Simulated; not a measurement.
Species: Tl. Configuration: [Hg] 6p1 (the NIST ground configuration). Calculated with a radial shooting solver on a logarithmic mesh with Libxc functionals: Dirac Kohn-Sham, Wu-Cohen GGA, spin-unpolarised, spherical densities, point nucleus; open shells are shared between the two j in proportion to 2j + 1.

X-ray form factor f0, the Fourier transform of the density (f0(0) = 81):

| sin(theta)/lambda (1/angstrom) | f0 (electrons) |
|---|---|
| 0.05 | 79.776 |
| 0.1 | 76.749 |
| 0.15 | 72.894 |
| 0.2 | 68.796 |
| 0.25 | 64.758 |
| 0.3 | 60.923 |
| 0.4 | 54.056 |
| 0.5 | 48.280 |
| 0.6 | 43.440 |
| 0.8 | 35.724 |
| 1 | 29.667 |
| 1.25 | 23.806 |
| 1.5 | 19.685 |
| 2 | 15.143 |

Time and hardware: the run behind this took 0.22 s on one thread (processor not recorded).
